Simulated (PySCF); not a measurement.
# Computed structure and properties of [ThH2]2+

System: [ThH2]2+ (singlet); start: template (C2v). Method: PySCF 2.14.0, RKS PBE0, Th Stuttgart RSC 1997 with ECP60, H def2-SVP; non-relativistic Hamiltonian with scalar-relativistic core potentials where named; density fitting; no spin-orbit coupling.

Input of the relaxation:

```python
mol = gto.M(atom='''
Th     0.00000     0.00000    -0.00776
H      2.01360    -0.00000     0.89334
H     -2.01360     0.00000     0.89334''',
    basis={'Th': 'Stuttgart RSC 1997', 'H': 'def2-SVP'},
    ecp={'Th': 'Stuttgart RSC 1997'},
    charge=2, spin=0)
mf = dft.RKS(mol, xc='PBE0')
mf.grids.atom_grid = (50, 194)  # f atoms: unpruned, at least (60, 302)
mf = mf.density_fit()  # fitting sets: Th AutoAux, H def2-universal-JKFIT
mf.conv_tol = 1e-08; mf.max_cycle = 55
mf.kernel(dm0)  # dm0: converged density of the start geometry
# quasi-Newton relaxation in Cartesian coordinates to a largest gradient under 0.00045 Eh/bohr, steps kept in the point group
```

Run from Python with OMP_NUM_THREADS=2; the lines above give its settings. Where DIIS fails, smearing, a level shift and second-order steps follow.
It took 17 s on 2 threads of Arm Neoverse V1, with other jobs on the host, from the converged density of the start.

Course of the relaxation:

```csv
step,energy above end (eV),largest force component within the symmetry (eV/Å)
0,0.8079,1.994
1,0.4101,1.514
2,0.0624,0.687
3,0.0145,0.134
4,0.0004,0.051
5,0.0000,0.003
```

Relaxed geometry (C2v):

```xyz
3

Th    0.0000    0.0000   -0.1639
H     1.5604    0.0000    0.9714
H    -1.5604    0.0000    0.9714
```

```json
{"contact": "Th1–H2 (H)", "Å": "1.930"}
{"contact": "Th1–H3 (H)", "Å": "1.930"}
```

On the finer grid (75, 302):

```
HOMO                                                          : -19.67 eV
LUMO                                                          : -14.48 eV
Dipole about the centre of mass                               : 2.60 D
Set of Mulliken populations of Th1 outside the core potential : s 4.40, p 12.05, d 11.26, f 0.39
D3(BJ) dispersion energy (not in the energies)                : -0.031 eV
```

| atom | Mulliken (e) | Löwdin (e) | spin (e) |
| --- | --- | --- | --- |
| Th1 | 1.91 | 1.89 | 0.00 |
| H2 | 0.05 | 0.05 | 0.00 |
| H3 | 0.05 | 0.05 | 0.00 |

On the grid (50, 194), as all that follows. Harmonic modes: a minimum; lowest 489 cm⁻¹ (negative: unstable), highest 1809 cm⁻¹, zero-point energy 0.253 eV.

Taking off one H (charge -1, singlet; the rest: singlet) in vacuum, both parts rigid, costs 22.82 eV; the small basis without counterpoise inflates it. Most of it is the attraction of opposite charges; other ways to part are cheaper, and one spin state was tried for the rest.

Rigid scan of H along the line from its metal:

(distance to H2 (Å), energy (eV)): (1.63, 0.757), (1.73, 0.298), (1.83, 0.066), (1.93, 0.000), (2.03, 0.054), (2.13, 0.193), (2.33, 0.632)

One start shape was tried, so this needn't be the lowest isomer.

No other spin state of this charge was computed.
